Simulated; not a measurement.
Input:
A basis named .json is the Basis Set Exchange file of that set.

Input:
```yaml
crystal:
  periodic: [false, false, false]
  atoms:
    - {symbol: O, position_ang: [-1.21346238, -0.49365401, 0.06991401]}
    - {symbol: S, position_ang: [-0.11286175, 0.45810328, -0.01665189]}
    - {symbol: F, position_ang: [1.27927632, -0.37560225, -0.03254241]}
basis:
  gaussian:
    orbitals: aug-cc-pV_Q+d_Z.json
total_charge: 1
magnetization: {spin_polarized: false}
correlation: {method: ccsd_t, electrons: outside_noble_gas}
```

What final total energy does it print?

-572.28043 Eh (CCSD(T)/aug-cc-pV(Q+d)Z). The basis has 249 functions.

This state (charge 1, singlet) is run at the relaxed geometry of the species with charge 0 and multiplicity 2.
